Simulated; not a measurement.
Species: the plutonium ion Pu66+. Configuration: [Ar] 3d10 (the NIST ground configuration).

All-electron calculation, Dirac Kohn-Sham, PBE, spin-unpolarised, spherical densities, point nucleus. Program: a radial shooting solver on a logarithmic mesh with Libxc functionals.

Energy parts (eV):
total: -700081.41
kinetic: 889701.17
electron-nucleus: -1683688.63
Hartree: 102932.79
exchange-correlation: -9026.75

Orbitals (lengths in bohr, moments of r in powers of bohr; <r^-3> diverges for s and p1/2; r(max) is where P^2 peaks; r(90%) holds 90 % of the orbital's charge):
| orbital | occ. | eigenvalue (eV) | <1/r> | r(90%) | <r^-3> | r(max) |
|---|---|---|---|---|---|---|
| 1s1/2 | 2 | -126472.7 | 128.1 | 0.0245 | - | 0.007792 |
| 2s1/2 | 2 | -27245.55 | 32.60 | 0.0863 | - | 0.04685 |
| 2p1/2 | 2 | -26458.84 | 32.45 | 0.0746 | - | 0.03324 |
| 2p3/2 | 4 | -22165.72 | 23.44 | 0.0884 | 38500 | 0.04240 |
| 3s1/2 | 2 | -9853.424 | 12.09 | 0.205 | - | 0.1311 |
| 3p1/2 | 2 | -9510.700 | 11.97 | 0.197 | - | 0.1211 |
| 3p3/2 | 4 | -8465.834 | 9.582 | 0.221 | 10210 | 0.1385 |
| 3d3/2 | 4 | -7954.936 | 9.453 | 0.196 | 1829 | 0.1059 |
| 3d5/2 | 6 | -7740.990 | 8.984 | 0.202 | 1393 | 0.1105 |
| 4s1/2 | 0 | -4959.087 | 5.934 | 0.387 | - | 0.2734 |
| 4p1/2 | 0 | -4809.497 | 5.853 | 0.383 | - | 0.2670 |
| 4p3/2 | 0 | -4432.900 | 5.001 | 0.415 | 3845 | 0.2931 |

The highest occupied level is 3d5/2 at -7741.0 eV. The density falls to 0.001 e/bohr^3 at r = 0.50 bohr. For comparison, the ionisation energy in NIST's Atomic Spectra Database is 7830 eV (theoretical). In exact Kohn-Sham theory the highest level is minus the ionisation energy; the functional's error, spin-orbit coupling or QED terms that a run lacks, the filling of open shells and the uncertainty of a tabulated value can all part the two.

Timing: the calculation behind this took 0.11 s on one thread (processor not recorded).
